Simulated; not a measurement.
Harmonic frequencies (cm⁻¹) at PBE0-D4/def2-TZVP from the program: 86, 216, 239, 260, 345, 456, 545, 558, 857, 966, 1070, 1124, 1150, 1428, 1480, 1484, 1776, 2705, 3038, 3114, 3117.

Each molecule was computed in one conformer, which needn't be the lowest.

Question: Which molecule is it?
A. `C#[C][InH][NH2]`
B. `C[C@H]1O[C@@H]1Cl`
C. `FC1[SiH2][Se]1`
D. `C/N=C(/S)Cl`

Answer: D.

Wall-clock times of runs on species here: PBE0-D4/def2-TZVP vibrational analysis (4 runs), 61 s to 2.3 min each. They ran on 2 to 4 threads of various AMD EPYC, Arm Neoverse and Intel Xeon processors. Shared hosts; development build.
